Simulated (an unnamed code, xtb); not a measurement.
## C2H8O2Sn: which of two structures lies lower

Structure a is a singlet given by its coordinates and structure b is a singlet given by its coordinates. Both are isolated molecules in the gas phase, relaxed with B3LYP-D3(BJ)/def2-SVP.

a (Å):

```yaml
atoms:
  - { symbol: C, position_ang: [-0.3091, 2.9532, 1.1883] }
  - { symbol: C, position_ang: [-0.4146, 1.5087, 1.6827] }
  - { symbol: O, position_ang: [-1.8779, -1.2274, 1.1464] }
  - { symbol: O, position_ang: [-2.3093, 0.4729, -0.7116] }
  - { symbol: Sn, position_ang: [-2.5194, 0.6989, 1.7026] }
  - { symbol: H, position_ang: [-0.8946, 3.6446, 1.8185] }
  - { symbol: H, position_ang: [-0.6944, 3.0654, 0.1587] }
  - { symbol: H, position_ang: [0.7293, 3.3299, 1.1801] }
  - { symbol: H, position_ang: [-0.0083, 1.4199, 2.7070] }
  - { symbol: H, position_ang: [0.1826, 0.8244, 1.0520] }
  - { symbol: H, position_ang: [-0.9499, -1.3970, 1.3652] }
  - { symbol: H, position_ang: [-2.0266, -0.4308, -0.3773] }
  - { symbol: H, position_ang: [-1.5060, 0.8890, -1.0596] }
```

Close contacts (Å): C1–C2 1.53, C2–Sn5 2.26, O3–Sn5 2.11, O4–Sn5 2.43, C1–H6 1.10, C1–H7 1.11, C1–H8 1.10, C2–H9 1.11, C2–H10 1.11, O3–H11 0.97, O4–H12 1.00, O4–H13 0.97, Sn5–H12 2.42.

b (Å):

```xyz
13

C    -1.0137   -0.4690   -1.0318
C     0.7811    2.5366   -1.3739
O    -1.6699    0.5618   -0.3127
O    -0.6181    2.0722    1.4296
Sn   -1.2011    2.9343   -0.4015
H     0.0772   -0.3112   -1.0892
H    -1.2103   -1.4508   -0.5683
H    -1.4168   -0.4846   -2.0547
H    -1.2484    0.7171    0.5833
H     1.3544    3.4759   -1.4566
H     1.3774    1.8157   -0.7900
H     0.6479    2.1380   -2.3941
H     0.3436    2.0043    1.5196
```

Close contacts (Å): C1–O3 1.42, C2–Sn5 2.24, O3–Sn5 2.42, O4–Sn5 2.11, C1–H6 1.10, C1–H7 1.10, C1–H8 1.10, C2–H10 1.10, C2–H11 1.10, C2–H12 1.10, O3–H9 1.00, O4–H13 0.97, Sn5–H9 2.43.

Q: Which of the two would you expect CCSD(T)/def2-SVP + ΔMP2/def2-TZVPP electronic energies to favour?

A: Structure a; the calculation gives E(b) − E(a) = +8.7 kcal/mol.

The same difference at several levels:

```csv
level,geometry,E(b) − E(a) (kcal/mol),departure from the last row (kcal/mol),"job, with rough time for the two"
B3LYP-D3(BJ)/def2-SVP,B3LYP-D3(BJ)/def2-SVP,+6.1,−2.6,"optimisation, 91 s"
HF/def2-SVP,B3LYP-D3(BJ)/def2-SVP,+5.0,−3.7,part of the CCSD(T) run
MP2/def2-SVP,B3LYP-D3(BJ)/def2-SVP,+9.5,+0.7,part of the CCSD(T) run
CCSD(T)/def2-SVP,B3LYP-D3(BJ)/def2-SVP,+8.1,−0.6,single point
CCSD(T)/def2-SVP + ΔMP2/def2-TZVPP,B3LYP-D3(BJ)/def2-SVP,+8.7,,"single point, 68 s"
```

The levels shown agree on the order. The largest departure from CCSD(T)/def2-SVP + ΔMP2/def2-TZVPP is that of HF/def2-SVP, 3.7 kcal/mol. Levels run at GFN2-xTB geometries aren't shown. The last row adds to CCSD(T) the change of the MP2 difference between the two basis sets, here +0.6 kcal/mol.

With harmonic frequencies from B3LYP-D3(BJ)/def2-SVP (ideal gas, rigid rotor, one conformer each, 200 K, 1 atm): on the last row, ΔE + ΔZPE = +8.4 kcal/mol. A mode under 50 cm⁻¹ makes harmonic enthalpies and free energies unreliable, so none is given.

The correlated steps freeze 8 core orbitals; the filled d shell of Sn is correlated, in a basis made for valence electrons. Atoms past krypton carry core potentials in the def2 sets and no spin–orbit term is included. Codes used: unnamed code; the last row on 2 threads of Arm Neoverse V2 on a shared host.

Cost: 14 timed runs behind this (inputs of 13 atoms), on 2 threads of Arm Neoverse V2. The machines were shared, and the unnamed code was a development build.
